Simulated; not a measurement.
Compare A (`NC(F)(F)N[SiH3]`) with its isomer B (`CN[Si](N)(F)F`).

Program: an electronic-structure code. Geometries: PBE0-D4/def2-TZVP. ΔE: electronic, gas phase. CCSD(T)/CBS is the MP2 limit (def2-TZVPP, def2-QZVPP) plus CCSD(T) − MP2 in def2-TZVPP, frozen cores. Functionals use def2-TZVPP. B3LYP here is the variant with VWN-RPA as its local correlation; programs differ in this. Each species was taken in one conformer, which may not be the lowest.

Q: Which isomer does CCSD(T)/CBS put lower? Give the gap. (Estimate.)

A: the program gave: B, by 495.3 kJ/mol.

Q: Give E(B) − E(A) in kJ/mol with MP2/def2-TZVPP, B3LYP-D4, PBE-D4, B3LYP, HF/def2-TZVPP, B2PLYP, PBE0-D4. (Best estimate.)

A: Computed: MP2/def2-TZVPP -498.9, B3LYP-D4 -476.9, PBE-D4 -447.0, B3LYP -476.8, HF/def2-TZVPP -488.9, B2PLYP -486.3, PBE0-D4 -460.9. None reverses the order clearly.

Largest T1 diagnostic: 0.011.

From PBE to PBE0 (25 % exact exchange), in def2-TZVPP and without D4, E(B) − E(A) moves by −13.8 kJ/mol.

Wall times of runs on species here (12 atoms): PBE-D4/def2-TZVPP single point (2 runs), 3.1 to 7.5 s each; CCSD(T)/def2-TZVPP single point (2 runs), 7.1 to 7.5 min each. They ran on 4 threads of Arm Neoverse V1 or Intel Xeon at 2.5 GHz. The hosts were shared, so the times are rough. The program was a development build.
